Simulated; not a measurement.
Values are calculated unless marked as measured or tabulated.
Hf+, configuration [Xe] 4f14 5d1 6s2 (the NIST ground configuration). Level of theory: Dirac Kohn-Sham, BLYP, spin-unpolarised, spherical densities, point nucleus; open shells fill j = l - 1/2 first (a radial shooting solver on a logarithmic mesh with Libxc functionals).

Radial electron density D(r) = 4 pi r^2 rho(r):

r (bohr)  D(r) (e/bohr)
0.00202           19.91
0.002352          24.57
0.002738          30.09
0.003187          36.52
0.003711          43.86
0.00432           52.03
0.005029          60.86
0.005854          70.02
0.006815          79.07
0.007934          87.41
0.009237          94.32
0.01075           99.13
0.01252           101.3
0.01457           100.7
0.01697           97.73
0.01975           93.66
0.02299           90.32
0.02677           89.87
0.03116           93.98
0.03628           102.9
0.04223           114.7
0.04916           125.5
0.05724           130.7
0.06663           127.5
0.07757           117.3
0.0903            105.8
0.1051            100.6
0.1224            105.1
0.1425            114.7
0.1659            119.0
0.1931            109.5
0.2248            88.33
0.2617            67.60
0.3047            59.03
0.3547            63.25
0.4129            69.90
0.4807            68.32
0.5596            56.83
0.6514            41.54
0.7584            28.95
0.8829            21.11
1.028             16.42
1.197             12.68
1.393             9.052
1.622             5.850
1.888             3.563
2.198             2.242
2.559             1.561
2.979             1.146
3.467            0.7905
4.037            0.4711
4.699            0.2308
5.471           0.08961
6.369           0.02656
7.414          0.005812
8.632         0.0009054

D(r) has 4 maxima, at r = 0.0130, 0.0586, 0.162, 0.437 bohr, and minima at 0.0253, 0.106, 0.310 bohr, inside which lie 2.02, 11.16, 29.88 electrons.

Cost: the calculation behind this needed 0.22 s of wall time on one thread (processor not recorded).
